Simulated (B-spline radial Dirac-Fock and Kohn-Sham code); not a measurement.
# Compton profile of Ra⁷⁸⁺

System: radium as Ra⁷⁸⁺ in the configuration 1s2 2s2 2p6.

Input of the calculation (task.json; shells as n, l, electrons):

```json
{"items": [{
  "Z": 88,
  "q": 78,
  "cfg": [[1, 0, 2], [2, 0, 2], [2, 1, 6]],
  "A": 226,
  "rrms": 5.7211,
  "do": ["scatter"],
  "s": [0.0, 0.05, 0.1, 0.15, 0.2, 0.25, 0.3, 0.35, 0.4, 0.45, 0.5, 0.6, 0.7, 0.8, 0.9, 1.0, 1.1, 1.2, 1.4, 1.6, 1.8, 2.0, 2.5, 3.0, 3.5, 4.0, 5.0, 6.0],
  "pz": [0, 0.1, 0.2, 0.3, 0.4, 0.5, 0.6, 0.8, 1.0, 1.2, 1.4, 1.6, 1.8, 2.0, 2.5, 3.0, 4.0, 5.0, 7.0, 10.0, 15.0, 20.0, 30.0, 40.0, 60.0, 100.0],
  "hv_scatter": [2000, 5000, 8047.8, 10000, 50000, 100000, 200000, 500000]
}]}
```

Launch: `python xray_run.py task.json out`

Method: the impulse approximation on Dirac-Fock orbitals of the configuration average with a finite nucleus. Computed with a radial atomic solver. pz is in atomic units of momentum; subshell profiles are per electron, for a selection of subshells; open shells are spread over both j values by their weights.

```
 pz   J total  J 1s1/2   J 2s1/2   J 2p1/2   J 2p3/2
 10    0.1435  0.00771    0.0203    0.0133    0.0153
 15    0.1241  0.00743    0.0138    0.0126    0.0141
 20    0.1020  0.00705   0.00825    0.0113    0.0122
 30   0.06211  0.00613   0.00230   0.00783   0.00740
 40   0.03638  0.00511  0.000843   0.00467   0.00378
 60   0.01422  0.00327  0.000685   0.00144  0.000859
100  0.003621  0.00120  0.000309  0.000176  6.18e-05
```

Q: What is the peak value J(0), and which subshell contributes most to it?

A: J(0) = 0.1611. The 2p3/2 subshell gives the largest part, 39 %.

Mean momentum ⟨p⟩ by subshell (a.u.): 1s1/2 102, 2s1/2 37.2, 2p1/2 48.2, 2p3/2 40.0.
